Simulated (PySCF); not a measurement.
## Telling isomers of C₈H₁₀F₂ apart by NMR

All values are calculated (PySCF 2.14.0 with density-fitted response routines): geometry from GFN2-xTB, σ from GIAO-PBE0/pcSseg-1. Relativity neglected, no solvent model, single conformer, fast rotation and ring inversion assumed for equivalent nuclei.

Chemical shifts δ = σref − σ; ¹H (σref 31.72) and ¹³C (σref 186.93) vs TMS, all at this level. Splittings of carbon signals by F and P are missing where no couplings were computed. Where no couplings were computed, multiplicities follow the n + 1 count of equivalent neighbours, and m marks all less simple cases (inequivalent or close neighbours, rings, F or P nearby). Shifts are as computed. Against solution values, carbons near 30 ppm lie about +3 ppm off and those near 130 ppm about +5 ppm. Of 1211 compounds with measured shifts, 218 miss one by over three times the rms of a fit or turn the order of signals round; such compounds aren't used in these exercises.

(1) Tabulate the signals of `C=C(/C=C\F)C(=C)CCF`, `C=C/C(C=C(F)F)=C\CC`, `C=CC(=C)C(=C)CC(F)F`, `FC(F)[C@@H]1C[C@@H]2C=C[C@H]1C2` and their relative energies.

(2) What is the quickest way to tell C=CC(=C)C(=C)CC(F)F from FC(F)[C@@H]1C[C@@H]2C=C[C@H]1C2?

(3) What is the quickest way to tell C=C/C(C=C(F)F)=C\CC from FC(F)[C@@H]1C[C@@H]2C=C[C@H]1C2?

(4) What is the quickest way to tell C=C(/C=C\F)C(=C)CCF from C=CC(=C)C(=C)CC(F)F?

## Answers

(1) 
```tsv
SMILES	carbon types	δC	δH	E rel. (kcal/mol)
C=C(/C=C\F)C(=C)CCF	2×C 2×CH 4×CH2	158.2, 153.2, 151.4, 123.9, 123.5, 121.1, 86.3, 48.0	6.67 (m, 1H), 5.62 (m, 1H), 5.57 (br s, 1H), 5.51 (br s, 1H), 5.34 (br s, 1H), 5.33 (br s, 1H), 4.74 (m, 2H), 2.91 (m, 2H)	37.6
C=C/C(C=C(F)F)=C\CC	2×C 3×CH 2×CH2 1×CH3	168.6, 142.2, 138.9, 135.4, 129.0, 90.1, 26.8, 16.3	6.88 (m, 1H), 5.80 (m, 1H), 5.74 (t, 1H), 5.69 (m, 1H), 5.12 (m, 1H), 2.24 (m, 2H), 1.06 (t, 3H)	31.6
C=CC(=C)C(=C)CC(F)F	2×C 2×CH 4×CH2	158.1, 148.0, 146.6, 127.6, 127.2, 123.7, 121.4, 51.9	6.79 (m, 1H), 6.00 (m, 1H), 5.96 (m, 1H), 5.84 (br s, 1H), 5.66 (m, 1H), 5.53 (br s, 1H), 5.36 (br s, 1H), 5.36 (br s, 1H), 2.83 (m, 2H)	27.0
FC(F)[C@@H]1C[C@@H]2C=C[C@H]1C2	6×CH 2×CH2	147.5, 142.0, 128.1, 53.9, 47.6, 46.5, 45.6, 29.5	6.58 (m, 1H), 6.38 (m, 1H), 5.53 (m, 1H), 2.96 (m, 1H), 2.74 (m, 1H), 2.59 (m, 1H), 2.01 (m, 1H), 1.56 (m, 1H), 1.27 (m, 1H), 0.99 (m, 1H)	0.0
```

Energies are electronic energies at PBE0/pcSseg-1 on these geometries, without zero-point or thermal terms, each for the one conformer computed, which needn't be the lowest.

(2) Both give the same number of carbon signals, but DEPT or the intensities differ. The first has a fully substituted alkene carbon (C) at 158.1 ppm, the second an sp3 CH in a ring at 47.6 ppm. Their most deshielded carbons lie at 158.1 and 147.5 ppm.

(3) Both give the same number of carbon signals, but DEPT or the intensities differ. The first has a fully substituted alkene carbon (C) at 168.6 ppm, the second an allylic sp3 CH at 45.6 ppm. Their most deshielded carbons lie at 168.6 and 147.5 ppm.

(4) Both give the same number of carbon signals, with the same numbers of each carbon type, so the positions decide. The first has an sp3 CH2 bonded to F at 86.3 ppm, the second an alkene CH at 146.6 ppm. Their most deshielded carbons lie at 158.2 and 158.1 ppm.

Cost: 4 timed runs behind this (PBE0/pcSseg-1 NMR shielding; inputs of 20 atoms) took 36 s to 3.6 min of wall time each, on one thread of Arm Neoverse V2 or Intel Xeon at 2.5 GHz (where recorded). Some hosts were shared with other jobs.
